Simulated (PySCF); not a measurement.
The same groups moved round the core (propene cyano+silyl). Gas-phase values, no solvent. One relaxed conformer stands for each flexible species; it need not be the lowest. Strings in code marks are SMILES.

Calculation: B3LYP-D3(BJ)/def2-TZVP in PySCF 2.14.0. All candidates: neutral, multiplicity 1. B3LYP has the VWN-RPA correlation part, as in Gaussian. Delta-SCF ions had no search for a lower state. Excitations are Tamm–Dancoff values on a coarser integration grid. The basis has no diffuse functions, so Rydberg states are missing or too high.

```
Quantity                                  Result
--------------------------------------  --------
T1 excitation (TDA)                      4.32 eV
LUMO                                    -1.12 eV
vertical ionisation energy (Delta-SCF)  10.20 eV
```

Problem. Identify which member has these values.
A. `C/C([SiH3])=C\C#N`
B. `N#CC/C=C/[SiH3]`
C. `C/C=C(/[SiH3])C#N`
D. `C/C(C#N)=C/[SiH3]`

Solution. B, `N#CC/C=C/[SiH3]`. The others give `C/C(C#N)=C/[SiH3]`: 3.62 eV, -1.90 eV, 9.91 eV; `C/C([SiH3])=C\C#N`: 3.60 eV, -1.95 eV, 9.93 eV; `C/C=C(/[SiH3])C#N`: 3.68 eV, -1.76 eV, 9.86 eV
